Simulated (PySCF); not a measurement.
H3Cl2GaO2 (SMILES O.[OH][Ga]([Cl])[Cl]), singlet, geometry from GFN2-xTB (such geometries of metal compounds can be far from the true shape); CASSCF(6,5)/STO-3G (PySCF).

Input for PySCF:
```python
from pyscf import gto, scf, mcscf, mp
import numpy

mol = gto.M(
    atom='''
Ga   -0.06536649    0.17160528   -0.06555934
Cl    1.42876684   -0.25217339   -1.46364652
Cl    0.22885948    0.58969798    1.96529155
O    -1.61477133    0.71813128   -0.74949620
H    -1.83194272    1.61967412   -0.97024874
O    -1.02792115   -1.83635807    0.06492035
H    -1.46638584   -1.90665514   -0.79379937
H    -1.71341756   -1.82488637    0.74502888
''',
    basis='sto-3g',
    verbose=4,
)

mf = scf.RHF(mol)
mf.kernel()
mc = mcscf.CASSCF(mf, 5, 6)
mc.fix_spin_(ss=0.0)
noons, natorbs = mcscf.addons.make_natural_orbitals(mp.MP2(mf).run())
mc.kernel(natorbs)
occ = numpy.linalg.eigvalsh(mc.fcisolver.make_rdm1(mc.ci, mc.ncas, mc.nelecas))[::-1]
ss = mc.fcisolver.spin_square(mc.ci, mc.ncas, mc.nelecas)[0]
print('natural occupations', occ.round(4), ' <S^2>', round(ss, 4))
```

It wrote (shortened):

```
PySCF version 2.14.0

[INPUT] verbose = 4
[INPUT] num. atoms = 8
[INPUT] num. electrons = 84
[INPUT] charge = 0
[INPUT] spin (= nelec alpha-beta = 2S) = 0
[INPUT] symmetry False subgroup None
[INPUT] Mole.unit = angstrom
[INPUT] Symbol           X                Y                Z      unit          X                Y                Z       unit  Magmom
[...]
nuclear repulsion = 591.415594459326
number of shells = 27
number of NR pGTOs = 147
number of NR cGTOs = 49
basis = sto-3g
ecp = {}

******** <class 'pyscf.scf.hf.RHF'> ********
method = RHF
initial guess = minao
damping factor = 0
level_shift factor = 0
DIIS = <class 'pyscf.scf.diis.CDIIS'>
diis_start_cycle = 1
diis_space = 8
diis_damp = 0
SCF conv_tol = 1e-09
SCF conv_tol_grad = None
SCF max_cycles = 50
direct_scf = True
direct_scf_tol = 1e-13
Set gradient conv threshold to 3.16228e-05
Initial guess from minao.
init E= -2956.79453051558
[...]
cycle= 1 E= -2959.5000815255  delta_E= -2.71  |g|= 0.556  |ddm|=  3.3
[...]
cycle= 2 E= -2959.62398963627  delta_E= -0.124  |g|= 0.137  |ddm|= 1.04
[...]
cycle= 3 E= -2959.63449336748  delta_E= -0.0105  |g|= 0.0465  |ddm|= 0.336
[...]
cycle= 4 E= -2959.63577487856  delta_E= -0.00128  |g|= 0.0121  |ddm|= 0.116
[...]
cycle= 5 E= -2959.63590528795  delta_E= -0.00013  |g|= 0.00337  |ddm|= 0.0471
[...]
cycle= 6 E= -2959.6359195536  delta_E= -1.43e-05  |g|= 0.00155  |ddm|= 0.0148
[...]
cycle= 7 E= -2959.63592358267  delta_E= -4.03e-06  |g|= 0.000413  |ddm|= 0.011
[...]
cycle= 8 E= -2959.63592382451  delta_E= -2.42e-07  |g|= 8.61e-05  |ddm|= 0.00263
[...]
cycle= 9 E= -2959.63592383636  delta_E= -1.18e-08  |g|= 3.67e-05  |ddm|= 0.000503
[...]
cycle= 10 E= -2959.63592383922  delta_E= -2.86e-09  |g|= 1.25e-05  |ddm|= 0.000268
[...]
cycle= 11 E= -2959.63592383956  delta_E= -3.38e-10  |g|= 2.83e-06  |ddm|= 0.000108
[...]
Extra cycle  E= -2959.63592383957  delta_E= -1.14e-11  |g|= 1.57e-06  |ddm|= 8.06e-06
converged SCF energy = -2959.63592383957

******** <class 'pyscf.mp.mp2.RMP2'> ********
nocc = 42, nmo = 49
E(RMP2) = -2959.7612885828  E_corr = -0.125364743229118
E(SCS-RMP2) = -2959.76775241229  E_corr = -0.131828572718189
E_corr(same-spin) = -0.0214720605654844
E_corr(oppo-spin) = -0.103892682663634

******** <class 'pyscf.mcscf.mc1step.CASSCF'> ********
CAS (3e+3e, 5o), ncore = 39, nvir = 5
max_cycle_macro = 50
max_cycle_micro = 4
conv_tol = 1e-07
conv_tol_grad = None
orbital rotation max_stepsize = 0.02
orbital rotation threshold for CI restart = 0.01
[...]
CASCI E = -2959.64716221016  S^2 = 0.0000000
[...]
macro iter  18 (  7 JK    2 micro), CASSCF E = -2959.67723104118  dE = -1.17969632e-04  S^2 = 0.0000000
               |grad[o]|=0.00111  |grad[c]|=0.00594  |ddm|=0.000851  |maxRot[o]|=0.0699
macro iter  19 (  7 JK    2 micro), CASSCF E = -2959.67731887823  dE = -8.78370538e-05  S^2 = 0.0000000
               |grad[o]|=0.000935  |grad[c]|=0.00556  |ddm|=0.00105  |maxRot[o]|=0.0699
macro iter  20 (  7 JK    2 micro), CASSCF E = -2959.67736938070  dE = -5.05024705e-05  S^2 = 0.0000000
               |grad[o]|=0.000679  |grad[c]|=0.00532  |ddm|=0.00119  |maxRot[o]|=0.0699
macro iter  21 (  8 JK    2 micro), CASSCF E = -2959.67736504452  dE =  4.33618425e-06  S^2 = 0.0000000
               |grad[o]|=0.000337  |grad[c]|=0.00406  |ddm|=0.00105  |maxRot[o]|=0.0439
macro iter  22 ( 21 JK    4 micro), CASSCF E = -2959.67737117160  dE = -6.12708436e-06  S^2 = 0.0000000
               |grad[o]|=0.00111  |grad[c]|=0.000874  |ddm|=9.14e-05  |maxRot[o]|=0.016
macro iter  23 ( 17 JK    4 micro), CASSCF E = -2959.67733736812  dE =  3.38034852e-05  S^2 = 0.0000000
               |grad[o]|=0.000296  |grad[c]|=0.00808  |ddm|=0.000428  |maxRot[o]|=0.0558
macro iter  24 ( 21 JK    4 micro), CASSCF E = -2959.67734348012  dE = -6.11200085e-06  S^2 = 0.0000000
               |grad[o]|=0.000839  |grad[c]|=0.000476  |ddm|=0.000148  |maxRot[o]|=0.00935
macro iter  25 (  7 JK    2 micro), CASSCF E = -2959.67736759306  dE = -2.41129410e-05  S^2 = 0.0000000
               |grad[o]|=0.000482  |grad[c]|=0.000997  |ddm|=0.000184  |maxRot[o]|=0.0284
macro iter  26 (  7 JK    2 micro), CASSCF E = -2959.67737953569  dE = -1.19426327e-05  S^2 = 0.0000000
               |grad[o]|=0.000298  |grad[c]|=0.00239  |ddm|=0.000323  |maxRot[o]|=0.0372
macro iter  27 (  7 JK    1 micro), CASSCF E = -2959.67737964910  dE = -1.13410351e-07  S^2 = 0.0000000
               |grad[o]|=0.000116  |grad[c]|=0.000134  |ddm|=3.74e-05  |maxRot[o]|=0.0036
macro iter  28 (  5 JK    1 micro), CASSCF E = -2959.67737965440  dE = -5.29371391e-09  S^2 = 0.0000000
               |grad[o]|=4.27e-05  |grad[c]|=2.75e-05  |ddm|=9.23e-06  |maxRot[o]|=0.000669
1-step CASSCF converged in  28 macro (279 JK  67 micro) steps
CASSCF canonicalization
Density matrix diagonal elements [1.98405932 1.99094225 1.9731266  0.0269537  0.02491814]
CASSCF energy = -2959.67737965440
CASCI E = -2959.67737965440  E(CI) = -13.3459211083118  S^2 = 0.0000000
natural occupations [1.9987 1.9768 1.9742 0.0266 0.0237]  <S^2> 0.0
```
